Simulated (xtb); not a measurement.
BaCl$_{2}$, triplet, geometry from GFN2-xTB of the parent state (such geometries of metal compounds can be far from the true shape) (a higher spin typed on purpose: for a closed-shell molecule this is an excited state).

xtb was given this input:
```
$ xtb mol.xyz --gfn 1 --chrg 0 --uhf 2 --json

# file mol.xyz
3

Ba     0.29970232     0.35674088     0.39460706
Cl     0.97266002    -0.25073526    -2.06809506
Cl    -1.95991471    -0.92441117     0.76821298
```

Question: What does this run give for the Mulliken partial charges in atom order, total energy, dipole moment?

Answer: 
```yaml
partial_charges_in_atom_order: Ba1 0.52, Cl2 -0.26, Cl3 -0.26
total_energy: -8.9920 Eh
dipole_moment: 5.70 D
```
